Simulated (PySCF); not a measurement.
PySCF input for Al(F)(GeH3)(OH) (AlFGeH₄O), SMILES [OH][Al]([F])[GeH3], ωB97X/def2-TZVP. Coordinates come from a PBE0-D3(BJ)/def2-SVP optimisation. The structure was generated by enumeration; whether it is a known compound was not checked. Other conformers were not sampled.

```python
import numpy as np
from pyscf import gto, scf, dft, lo
from pyscf.data import radii
from pyscf.prop.polarizability import rks as pol

mol = gto.M(
    atom='''
    Al    0.27824897    0.63097963   -0.82137740
    F     1.82885009    0.60873000   -1.43739603
    Ge   -0.34608029   -0.81063802    1.05010847
    H    -0.11855492   -2.29540089    0.70537248
    H     0.50371639   -0.49716174    2.29709823
    H    -1.82761065   -0.62926295    1.42519311
    O    -0.85661679    1.67564404   -1.52041313
    H    -0.70693461    2.27578499   -2.25335934
    ''',
    basis='def2-TZVP',
    charge=0,
    spin=0,
    max_memory=1600,
    verbose=4,
)
mf = dft.RKS(mol, xc='wb97x').density_fit(auxbasis='def2-universal-jkfit')
mf.grids.level = 3
mf.conv_tol = 1e-10
mf.max_cycle = 100
mf.kernel()
mf.analyze()

# [left out here: the lines that compute and print the populations, bond orders and multipoles]
```

Output:

```
[...]
MO #66  energy= 0.737253126886659  occ= 0
MO #67  energy= 0.765204178897051  occ= 0
MO #68  energy= 0.782700150981569  occ= 0
MO #69  energy= 0.792655352554698  occ= 0
MO #70  energy= 0.806184776119264  occ= 0
MO #71  energy= 0.849739510452287  occ= 0
MO #72  energy= 0.85040756806571   occ= 0
MO #73  energy= 0.865572306424633  occ= 0
MO #74  energy= 0.895780580934594  occ= 0
MO #75  energy= 0.915580912438347  occ= 0
MO #76  energy= 0.931923413626064  occ= 0
MO #77  energy= 0.941265541556478  occ= 0
MO #78  energy= 0.981783803272219  occ= 0
MO #79  energy= 1.00398356365187   occ= 0
MO #80  energy= 1.02384554630051   occ= 0
MO #81  energy= 1.02926338747258   occ= 0
MO #82  energy= 1.04253251924349   occ= 0
MO #83  energy= 1.0638406141504    occ= 0
MO #84  energy= 1.10380317594121   occ= 0
MO #85  energy= 1.11263606526485   occ= 0
MO #86  energy= 1.16433478036123   occ= 0
MO #87  energy= 1.18723179396417   occ= 0
MO #88  energy= 1.21376052534855   occ= 0
MO #89  energy= 1.23550575223133   occ= 0
MO #90  energy= 1.24671724737242   occ= 0
MO #91  energy= 1.30557228998896   occ= 0
MO #92  energy= 1.40849956188336   occ= 0
MO #93  energy= 1.41392855158857   occ= 0
MO #94  energy= 1.48320196151227   occ= 0
MO #95  energy= 1.51449288096314   occ= 0
MO #96  energy= 1.51780858515323   occ= 0
MO #97  energy= 1.71351198262029   occ= 0
MO #98  energy= 1.84310484275849   occ= 0
MO #99  energy= 1.90488141989496   occ= 0
MO #100 energy= 1.93602386306219   occ= 0
MO #101 energy= 1.93802358948746   occ= 0
MO #102 energy= 1.9467431205032    occ= 0
MO #103 energy= 2.01186350715417   occ= 0
MO #104 energy= 2.04097384371245   occ= 0
MO #105 energy= 2.04640559069378   occ= 0
MO #106 energy= 2.05308671957307   occ= 0
MO #107 energy= 2.08009625208219   occ= 0
MO #108 energy= 2.17138284752565   occ= 0
MO #109 energy= 2.21370358192037   occ= 0
MO #110 energy= 2.24823276599187   occ= 0
MO #111 energy= 2.28499763280501   occ= 0
MO #112 energy= 2.30834301396256   occ= 0
MO #113 energy= 2.37355293821888   occ= 0
MO #114 energy= 2.4275542945397    occ= 0
MO #115 energy= 2.43797640107967   occ= 0
MO #116 energy= 2.46401960232326   occ= 0
MO #117 energy= 2.49095542797001   occ= 0
MO #118 energy= 2.55919889418103   occ= 0
MO #119 energy= 2.61385883570848   occ= 0
MO #120 energy= 2.66603231358529   occ= 0
MO #121 energy= 2.71952922149237   occ= 0
MO #122 energy= 2.72933837529111   occ= 0
MO #123 energy= 2.73062830391872   occ= 0
MO #124 energy= 2.79370878633296   occ= 0
MO #125 energy= 2.81399657772564   occ= 0
MO #126 energy= 2.8287326711502    occ= 0
MO #127 energy= 2.90716175442693   occ= 0
MO #128 energy= 2.91697967208057   occ= 0
MO #129 energy= 3.01112989138337   occ= 0
MO #130 energy= 3.0421550578438    occ= 0
MO #131 energy= 3.1427250648043    occ= 0
MO #132 energy= 3.41486277600424   occ= 0
MO #133 energy= 3.42320563972645   occ= 0
MO #134 energy= 3.60173595546492   occ= 0
MO #135 energy= 3.77199844715205   occ= 0
MO #136 energy= 3.91634590318682   occ= 0
MO #137 energy= 4.13457851183531   occ= 0
MO #138 energy= 4.33954550720892   occ= 0
MO #139 energy= 4.45207752389684   occ= 0
MO #140 energy= 4.45256300839094   occ= 0
MO #141 energy= 5.22659701131571   occ= 0
MO #142 energy= 5.2487999742849    occ= 0
MO #143 energy= 5.26532220546859   occ= 0
MO #144 energy= 5.28046045167189   occ= 0
MO #145 energy= 5.52073426088919   occ= 0
MO #146 energy= 5.55959746775775   occ= 0
MO #147 energy= 5.62132335191937   occ= 0
MO #148 energy= 6.34641685597418   occ= 0
MO #149 energy= 6.45326850615363   occ= 0
MO #150 energy= 6.59529667425247   occ= 0
MO #151 energy= 6.62543800602615   occ= 0
MO #152 energy= 6.82551102089593   occ= 0
MO #153 energy= 6.98008032237371   occ= 0
MO #154 energy= 6.98916976694679   occ= 0
MO #155 energy= 6.99938480391371   occ= 0
MO #156 energy= 7.00039501932952   occ= 0
MO #157 energy= 7.00378520437056   occ= 0
MO #158 energy= 7.00763279017592   occ= 0
MO #159 energy= 7.0095684876594    occ= 0
MO #160 energy= 7.13653345284403   occ= 0
MO #161 energy= 7.76529178713798   occ= 0
MO #162 energy= 8.43297360161343   occ= 0
MO #163 energy= 8.46338802082645   occ= 0
MO #164 energy= 8.61734686952316   occ= 0
MO #165 energy= 8.72483032325264   occ= 0
MO #166 energy= 8.76839168774612   occ= 0
MO #167 energy= 9.27258520531669   occ= 0
MO #168 energy= 9.71914523107036   occ= 0
MO #169 energy= 9.84848244909942   occ= 0
MO #170 energy= 43.4508929508827   occ= 0
MO #171 energy= 56.8682952747185   occ= 0
 ** Mulliken pop on meta-lowdin orthogonal AOs  **
 ** Mulliken pop  **
pop of  0 Al 1s           1.99997
pop of  0 Al 2s           1.99940
pop of  0 Al 3s           0.73772
pop of  0 Al 4s           0.00638
pop of  0 Al 5s           0.00022
pop of  0 Al 2px          1.99985
pop of  0 Al 2py          1.99983
pop of  0 Al 2pz          1.99983
pop of  0 Al 3px          0.31259
pop of  0 Al 3py          0.36466
pop of  0 Al 3pz          0.42046
pop of  0 Al 4px          0.00996
pop of  0 Al 4py          0.00574
pop of  0 Al 4pz          0.00792
pop of  0 Al 5px          0.00040
pop of  0 Al 5py          0.00061
pop of  0 Al 5pz          0.00094
pop of  0 Al 6px          0.00074
pop of  0 Al 6py          0.00021
pop of  0 Al 6pz          0.00017
pop of  0 Al 3dxy         0.01129
pop of  0 Al 3dyz         0.00630
pop of  0 Al 3dz^2        0.00745
pop of  0 Al 3dxz         0.00981
pop of  0 Al 3dx2-y2      0.01017
pop of  0 Al 4dxy         0.00134
pop of  0 Al 4dyz         0.00081
pop of  0 Al 4dz^2        0.00093
pop of  0 Al 4dxz         0.00188
pop of  0 Al 4dx2-y2      0.00171
pop of  0 Al 4f-3         0.00105
pop of  0 Al 4f-2         0.00058
pop of  0 Al 4f-1         0.00086
pop of  0 Al 4f+0         0.00033
pop of  0 Al 4f+1         0.00090
pop of  0 Al 4f+2         0.00078
pop of  0 Al 4f+3         0.00049
pop of  1 F 1s            1.99997
pop of  1 F 2s            1.83357
pop of  1 F 3s            0.00156
pop of  1 F 4s            0.00024
pop of  1 F 5s            0.00004
pop of  1 F 2px           1.87180
pop of  1 F 2py           1.91373
pop of  1 F 2pz           1.90896
pop of  1 F 3px           0.00097
pop of  1 F 3py           0.00242
pop of  1 F 3pz           0.00251
pop of  1 F 4px           0.00100
pop of  1 F 4py           0.00017
pop of  1 F 4pz           0.00027
pop of  1 F 3dxy          0.00122
pop of  1 F 3dyz          0.00020
pop of  1 F 3dz^2         0.00082
pop of  1 F 3dxz          0.00204
pop of  1 F 3dx2-y2       0.00218
pop of  1 F 4dxy          0.00020
pop of  1 F 4dyz          0.00003
pop of  1 F 4dz^2         0.00015
pop of  1 F 4dxz          0.00038
pop of  1 F 4dx2-y2       0.00042
pop of  1 F 4f-3          0.00002
pop of  1 F 4f-2          0.00001
pop of  1 F 4f-1          0.00000
pop of  1 F 4f+0          0.00002
pop of  1 F 4f+1          0.00003
pop of  1 F 4f+2          0.00004
pop of  1 F 4f+3          0.00004
pop of  2 Ge 1s           1.99998
pop of  2 Ge 2s           1.99968
pop of  2 Ge 3s           1.99902
pop of  2 Ge 4s           1.15252
pop of  2 Ge 5s           0.00181
pop of  2 Ge 6s           0.00118
pop of  2 Ge 2px          1.99995
pop of  2 Ge 2py          1.99995
pop of  2 Ge 2pz          1.99995
pop of  2 Ge 3px          1.99983
pop of  2 Ge 3py          1.99983
pop of  2 Ge 3pz          1.99983
pop of  2 Ge 4px          0.88512
pop of  2 Ge 4py          0.93019
pop of  2 Ge 4pz          0.96269
pop of  2 Ge 5px          0.00616
pop of  2 Ge 5py          0.00576
pop of  2 Ge 5pz          0.00556
pop of  2 Ge 6px          0.00013
pop of  2 Ge 6py          0.00018
pop of  2 Ge 6pz          0.00023
pop of  2 Ge 3dxy         1.99933
pop of  2 Ge 3dyz         1.99921
pop of  2 Ge 3dz^2        1.99903
pop of  2 Ge 3dxz         1.99900
pop of  2 Ge 3dx2-y2      1.99876
pop of  2 Ge 4dxy         0.00164
pop of  2 Ge 4dyz         0.00333
pop of  2 Ge 4dz^2        0.00202
pop of  2 Ge 4dxz         0.00276
pop of  2 Ge 4dx2-y2      0.00411
pop of  2 Ge 5dxy         0.00127
pop of  2 Ge 5dyz         0.00276
pop of  2 Ge 5dz^2        0.00109
pop of  2 Ge 5dxz         0.00112
pop of  2 Ge 5dx2-y2      0.00130
pop of  2 Ge 6dxy         0.00025
pop of  2 Ge 6dyz         0.00025
pop of  2 Ge 6dz^2        0.00057
pop of  2 Ge 6dxz         0.00051
pop of  2 Ge 6dx2-y2      0.00052
pop of  2 Ge 4f-3         0.00025
pop of  2 Ge 4f-2         0.00011
pop of  2 Ge 4f-1         0.00049
pop of  2 Ge 4f+0         0.00007
pop of  2 Ge 4f+1         0.00046
pop of  2 Ge 4f+2         0.00070
pop of  2 Ge 4f+3         0.00034
pop of  3 H 1s            1.03925
pop of  3 H 2s            0.00238
pop of  3 H 3s            0.00032
pop of  3 H 2px           0.00008
pop of  3 H 2py           0.00217
pop of  3 H 2pz           0.00012
pop of  4 H 1s            1.03920
pop of  4 H 2s            0.00237
pop of  4 H 3s            0.00032
pop of  4 H 2px           0.00070
pop of  4 H 2py           0.00011
pop of  4 H 2pz           0.00157
pop of  5 H 1s            1.03864
pop of  5 H 2s            0.00248
pop of  5 H 3s            0.00034
pop of  5 H 2px           0.00220
pop of  5 H 2py           0.00006
pop of  5 H 2pz           0.00019
pop of  6 O 1s            1.99996
pop of  6 O 2s            1.61495
pop of  6 O 3s            0.00208
pop of  6 O 4s            0.00074
pop of  6 O 5s            0.00008
pop of  6 O 2px           1.84087
pop of  6 O 2py           1.66842
pop of  6 O 2pz           1.62475
pop of  6 O 3px           0.00487
pop of  6 O 3py           0.00447
pop of  6 O 3pz           0.00419
pop of  6 O 4px           0.00097
pop of  6 O 4py           0.00063
pop of  6 O 4pz           0.00042
pop of  6 O 3dxy          0.00243
pop of  6 O 3dyz          0.00219
pop of  6 O 3dz^2         0.00103
pop of  6 O 3dxz          0.00213
pop of  6 O 3dx2-y2       0.00140
pop of  6 O 4dxy          0.00034
pop of  6 O 4dyz          0.00016
pop of  6 O 4dz^2         0.00008
pop of  6 O 4dxz          0.00026
pop of  6 O 4dx2-y2       0.00019
pop of  6 O 4f-3          0.00006
pop of  6 O 4f-2          0.00022
pop of  6 O 4f-1          0.00044
pop of  6 O 4f+0          0.00009
pop of  6 O 4f+1          0.00002
pop of  6 O 4f+2          0.00026
pop of  6 O 4f+3          0.00006
pop of  7 H 1s            0.63267
pop of  7 H 2s            0.00626
pop of  7 H 3s            0.00619
pop of  7 H 2px           0.00144
pop of  7 H 2py           0.00106
pop of  7 H 2pz           0.00100
 [note: PySCF takes these on meta-Lowdin orbitals]
 ** Mulliken atomic charges  **
charge of    0Al =      1.07569
charge of    1F =     -0.54499
charge of    2Ge =      0.02919
charge of    3H =     -0.04432
charge of    4H =     -0.04427
charge of    5H =     -0.04390
charge of    6O =     -0.77878
charge of    7H =      0.35138
Dipole moment(X, Y, Z, Debye): -0.53581,  0.51210, -0.35380
Mulliken charges [ 0.6979 -0.3576 -0.1658  0.0162  0.016   0.0229 -0.5575  0.3279] spin [0. 0. 0. 0. 0. 0. 0. 0.]
lowdin charges [-0.1129 -0.0396  0.227  -0.0434 -0.0435 -0.0415 -0.1275  0.1815] spin [0. 0. 0. 0. 0. 0. 0. 0.]
meta_lowdin charges [ 1.0757 -0.545   0.0292 -0.0443 -0.0443 -0.0439 -0.7788  0.3514] spin [0. 0. 0. 0. 0. 0. 0. 0.]
IAO charges [ 1.1842 -0.5779  0.0687 -0.071  -0.0709 -0.0708 -0.8308  0.3683] spin [0. 0. 0. 0. 0. 0. 0. 0.]
bond order Al1-F2: Mayer 1.073, Wiberg (Lowdin) 1.681
bond order Al1-Ge3: Mayer 0.951, Wiberg (Lowdin) 1.165
bond order Ge3-H4: Mayer 0.959, Wiberg (Lowdin) 0.941
bond order Ge3-H5: Mayer 0.959, Wiberg (Lowdin) 0.940
bond order Ge3-H6: Mayer 0.963, Wiberg (Lowdin) 0.942
bond order Al1-O7: Mayer 1.214, Wiberg (Lowdin) 1.721
bond order Al1-H8: Mayer 0.028, Wiberg (Lowdin) 0.112
bond order O7-H8: Mayer 0.879, Wiberg (Lowdin) 1.020
dipole / D [-0.5358  0.5121 -0.3538] traceless quadrupole (Buckingham) / D A [[-9.1922  1.244   4.2622]
 [ 1.244   5.1128 -1.2199]
 [ 4.2622 -1.2199  4.0794]]
ESP charges [ 1.0527e+00 -4.7050e-01 -1.8940e-01  8.0000e-04  9.0000e-04  1.4700e-02
 -8.6220e-01  4.5310e-01]
Isotropic polarizability 59.3090410538
Polarizability anisotropy 6.35212104247
 [note: PySCF takes this from the diagonal elements only, so it depends on the axes; the off-diagonal elements are large here (yz = -8.58 bohr^3) and the true anisotropy is much larger]
```

Self-consistency was reached.

Cost: very roughly 60 core-seconds.
